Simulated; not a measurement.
Consider the redistribution: `Cl[BH][ZnH]` + `C[Si](C)(C)C` → `C[BH][ZnH]` + `C[Si](C)(C)Cl`.

Isolated molecules relaxed with PBE0-D4/def2-TZVP; ΔE leaves out vibrations. CBS: MP2 limit from def2 TZ/QZ plus the TZ coupled-cluster correction, frozen cores. DFT in def2-TZVPP. Scalar relativity is left out up to krypton.

| species | BLYP-D4 energy (Eh) |
| --- | --- |
| `Cl[BH][ZnH]` | -2265.73677 |
| `C[Si](C)(C)C` | -449.17393 |
| `C[BH][ZnH]` | -1845.38552 |
| `C[Si](C)(C)Cl` | -869.53139 |

Question: Work out ΔE.

Answer: ΔE = (-1845.38552) + (-869.53139) − (-2265.73677) − (-449.17393) = -0.00621 Eh = -16.3 kJ/mol. CCSD(T)/CBS gives -16.3 kJ/mol.

Largest T1 diagnostic among the species: 0.015.

Leaving LDA and LC-ωPBE aside and taking each functional with its dispersion term where it has one, the values, not all of them listed here, spread over 10.2 kJ/mol, from B97M-V to revPBE-D4. In def2-TZVPP, CCSD(T) changes the Hartree–Fock value by +11.2 kJ/mol (the triples alone add +2.1 kJ/mol) and MP2 changes it by +8.7 kJ/mol. At CCSD(T), def2-SVP lies +12.3 kJ/mol from the extrapolated value and def2-TZVPP +3.1 kJ/mol.

Wall-clock times of runs on species here: CCSD(T)/def2-TZVPP single point (2 runs), 11 s to 16 min each. They ran on 2 to 4 threads of AMD EPYC 7R13 or Arm Neoverse V1, plus one NVIDIA H100 GPU for one of the runs. Shared hosts and GPUs; development build.
